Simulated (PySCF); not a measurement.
Several orderings of computed values.

All species are isolated and taken at one optimised geometry, non-relativistic unless stated; the electronic structure was computed with PySCF and density fitting.

The conformers computed, where there is a choice (atom-mapped SMILES and torsion angles):
- `[CH3:1][CH2:2]/[CH:3]=[N:4]/[N:5]=[CH:6]\[C:7]([F:8])([F:9])[F:10]`: C1–C2–C3–N4 119°, C3–N4–N5–C6 103°, N5–C6–C7–F8 -161°
- `[CH3:1][C:2]([CH3:3])([CH3:4])[PH:5][c:6]1[cH:7][cH:8][s:9][cH:10]1`: C1–C2–P5–C6 -70°, C2–P5–C6–C7 89°
- `[F:1][C:2]([F:3])([F:4])[c:5]1[cH:6][cH:7][c:8]2[n:9][cH:10][cH:11][n:12]2[cH:13]1`: F1–C2–C5–C6 180°
- `[CH3:1][S:2][CH2:3][P:4]1[CH:5]=[CH:6][CH:7]([CH3:8])[CH:9]=[CH:10]1`: C1–S2–C3–P4 176°, S2–C3–P4–C5 171°
- `[CH2:1]=[CH:2][CH2:3][C@@H:4]1[CH2:5][C@@H:6]1[SiH2:7][O:8][SiH3:9]`: C1–C2–C3–C4 -126°, C2–C3–C4–C5 148°, C5–C6–Si7–O8 -24°
- `[CH3:1][CH2:2][P@:3]1(=[S:4])[CH:5]=[CH:6][C@@H:7]([CH3:8])[CH:9]=[CH:10]1`: C1–C2–P3–S4 180°
- `[O:1]=[P:2]1([C:3]([F:4])([F:5])[C:6]([F:7])([F:8])[F:9])[CH2:10][CH2:11][CH2:12]1`: O1–P2–C3–F4 -71°, P2–C3–C6–F7 -77°
- `[CH3:1][C:2]([CH3:3])([CH3:4])[PH:5][c:6]1[cH:7][cH:8][cH:9][s:10]1`: C1–C2–P5–C6 74°, C2–P5–C6–C7 -92°

The conformers of `C[C@@H]1CC[C@H]2[SiH2]O[SiH2][C@@H]12`, `C#CCP1(=C)CCSCC1` and `C=CC1=C(C)CC[P@@]1(C)=S` aren't listed.

Question: Rank by HOMO energy, lowest first (PBE0/pcSseg-1 at GFN2-xTB geometries).
A. `CSCP1C=CC(C)C=C1`
B. `FC(F)(F)c1ccc2nccn2c1`
C. `CC/C=N/N=C\C(F)(F)F`
D. `C#CCP1(=C)CCSCC1`
E. `C[C@@H]1CC[C@H]2[SiH2]O[SiH2][C@@H]12`
F. `C=CC1=C(C)CC[P@@]1(C)=S`
G. `CC(C)(C)Pc1ccsc1`

Answer: E (-7.84 eV), C (-7.41 eV), B (-6.71 eV), G (-6.54 eV), A (-6.39 eV), F (-6.23 eV), D (-5.58 eV).

Q: By how much do the two ends of that ranking differ?

A: By 2.26 eV, between `C#CCP1(=C)CCSCC1` and `C[C@@H]1CC[C@H]2[SiH2]O[SiH2][C@@H]12`.

Question: Rank by smallest rotational constant, lowest first (GFN2-xTB).
A. `C=CC[C@@H]1C[C@@H]1[SiH2]O[SiH3]`
B. `CC/C=N/N=C\C(F)(F)F`
C. `CSCP1C=CC(C)C=C1`
D. `CC(C)(C)Pc1ccsc1`

Answer: C (0.453 GHz), D (0.541 GHz), B (0.618 GHz), A (0.712 GHz).

Q: Give the two extremes of that set in cm⁻¹.

A: `CSCP1C=CC(C)C=C1`: 0.0151 cm⁻¹; `C=CC[C@@H]1C[C@@H]1[SiH2]O[SiH3]`: 0.0237 cm⁻¹.

Question: Rank by dipole moment, highest first (PBE0/pcSseg-1 at GFN2-xTB geometries).
A. `O=P1(C(F)(F)C(F)(F)F)CCC1`
B. `FC(F)(F)c1ccc2nccn2c1`
C. `CC/C=N/N=C\C(F)(F)F`
D. `CC(C)(C)Pc1ccsc1`
E. `C=CC[C@@H]1C[C@@H]1[SiH2]O[SiH3]`
F. `C1=C[C@H](C)C=C[P@]1(CC)=S`

Answer: F (4.93 D), A (4.26 D), C (2.20 D), B (1.80 D), D (1.23 D), E (0.72 D).

Question: Rank by HOMO–LUMO gap, lowest first (PBE0/pcSseg-1 at GFN2-xTB geometries).
A. `C=CC1=C(C)CC[P@@]1(C)=S`
B. `C=CC[C@@H]1C[C@@H]1[SiH2]O[SiH3]`
C. `CC(C)(C)Pc1ccsc1`
D. `O=P1(C(F)(F)C(F)(F)F)CCC1`
E. `CC(C)(C)Pc1cccs1`

Answer: A (5.18 eV), E (5.71 eV), C (5.93 eV), B (7.54 eV), D (8.50 eV).

Cost: 11 timed runs behind this (PBE0/pcSseg-1 NMR shielding; inputs of 17 to 23 atoms) took 37 s to 3.7 min of wall time each (median 2.2 min), on one thread of various Arm Neoverse and Intel Xeon processors (where recorded). Some hosts were shared with other jobs.
